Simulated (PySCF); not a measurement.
CH₃Cl₂Ga, SMILES [CH3][Ga]([Cl])[Cl]. Heavy atoms are numbered as in [Ga:1]([Cl:2])([Cl:3])[CH3:4]. Hydrogens are named by the atom that carries them.

Geometry: PBE-D3(BJ)/def2-SVP. The structure was generated by enumeration; whether it is a known compound was not checked.

All values below come from M06-2X/def2-TZVP (PySCF).

ESP charges are fitted to the potential on shells at 1.4 to 2.0 van der Waals radii. Atomic charges (e), one atom of each kind:

| atom | IAO | Löwdin | Mulliken | meta-Löwdin | ESP fit |
|---|---|---|---|---|---|
| Ga1 | 0.90 | (withheld) | 0.74 | 0.78 | 0.72 |
| Cl2 | -0.33 | (withheld) | -0.30 | -0.32 | -0.30 |
| C4 (CH3) | -0.74 | (withheld) | -0.67 | -0.58 | -0.63 |
| H on C4 | 0.17 | (withheld) | 0.17 | 0.14 | 0.17 |

**Question.** Fill in the missing entries. (An estimate is asked for; the answer gives what the named calculation found.)

**Answer.** 
- Ga1, Löwdin: -0.22
- Cl2, Löwdin: 0.15
- C4 (CH3), Löwdin: -0.51
- H on C4, Löwdin: 0.14
